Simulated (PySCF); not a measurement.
**SMILES C[C@@H]1CCC[AsH]C1, C6H13As**

Geometry:
```csv
atom,x (Å),y (Å),z (Å)
C1,-1.801,-0.592,0.548
C2,-0.970,-0.181,-0.664
C3,0.326,-0.991,-0.779
C4,1.318,-0.788,0.364
C5,1.921,0.609,0.375
As6,0.585,2.048,0.627
C7,-0.711,1.325,-0.685
H8,-1.321,-0.282,1.475
H9,-2.782,-0.123,0.506
H10,-1.934,-1.672,0.571
H11,-1.567,-0.420,-1.557
H12,0.819,-0.725,-1.719
H13,0.065,-2.052,-0.833
H14,2.121,-1.524,0.255
H15,0.827,-0.986,1.320
H16,2.429,0.800,-0.578
H17,2.680,0.682,1.160
H18,-0.038,1.420,1.851
H19,-1.660,1.859,-0.571
H20,-0.314,1.604,-1.669
```

The calculation used TDDFT CAM-B3LYP/def2-SVPD circular dichroism and optical rotation, one conformer, gas phase in PySCF. Geometry: GFN2-xTB.

The calculation is non-relativistic, which matters for the atoms heavier than Zn. States above about 7.9 eV (minus the energy of the highest occupied orbital) lie near or above the ionisation threshold and depend on the basis.

Q: Draw the ECD and absorption spectra from the lowest 12 states, each a Gaussian of half-width 0.3 eV at 1/e height.

A: 
| E (eV) | λ (nm) | Δε (L mol⁻¹ cm⁻¹) | ε (L mol⁻¹ cm⁻¹) |
| --- | --- | --- | --- |
| 5.77 | 215 | -0.06 | 266 |
| 5.92 | 209 | -0.25 | 1180 |
| 6.07 | 204 | -0.73 | 3290 |
| 6.22 | 199 | -1.37 | 5890 |
| 6.37 | 195 | -1.67 | 6940 |
| 6.52 | 190 | -1.34 | 5960 |
| 6.67 | 186 | -0.85 | 5350 |
| 6.82 | 182 | -0.96 | 6720 |
| 6.97 | 178 | -1.34 | 7770 |
| 7.12 | 174 | +0.25 | 6240 |
| 7.27 | 170 | +5.52 | 3810 |
| 7.42 | 167 | +11.05 | 3040 |
| 7.57 | 164 | +11.24 | 4050 |
| 7.72 | 161 | +7.76 | 5360 |
| 7.87 | 157 | +6.78 | 5810 |
| 8.02 | 155 | +11.78 | 5650 |
| 8.17 | 152 | +24.57 | 5740 |

Δε uses R in velocity form, ε uses f in length form. Only the states computed contribute, so the short-wavelength end is incomplete.

The sign of the CD bands at 193, 159 nm isn't settled: the length form gives the opposite one.

Cost: the PySCF run behind this (20 atoms in its input) needed 2.3 min (wall time) on one thread of Arm Neoverse V2, with a peak memory of 1.3 GiB. The host was shared with other jobs, which can slow a run.
